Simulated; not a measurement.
All-electron atom: As+ in [Ar] 3d10 4s1.75 4p2 4d0.25 (fractional occupations, a model configuration).

All-electron calculation, scalar-relativistic Kohn-Sham, r2SCAN, spin-unpolarised, spherical densities, finite nucleus; meta-GGA in the generalised Kohn-Sham scheme; Fermi nuclear charge, rms radius 4.0968 fm. Program: a radial shooting solver on a logarithmic mesh with Libxc functionals.

Energy parts (eV):
part                       energy
total                  -61514.740
kinetic                 62701.163
electron-nucleus      -147918.619
Hartree                 25977.714
exchange-correlation    -2274.998

Orbitals (lengths in bohr, moments of r in powers of bohr):
orbital,occ.,eigenvalue (eV),<r^2>
1s,2,-11763.46,0.002788
2s,2,-1511.160,0.04838
2p,6,-1324.455,0.03846
3s,2,-207.3613,0.4107
3p,6,-148.8646,0.4461
3d,10,-53.1055,0.5754
4s,1.75,-25.0457,4.001
4p,2,-14.4718,5.935
4d,0.25,-3.3865,30.37

The highest occupied level is 4d at -3.387 eV. The density falls to 0.001 e/bohr^3 at r = 4.02 bohr.

Run time: the run behind this took 0.07 s on one thread (processor not recorded).
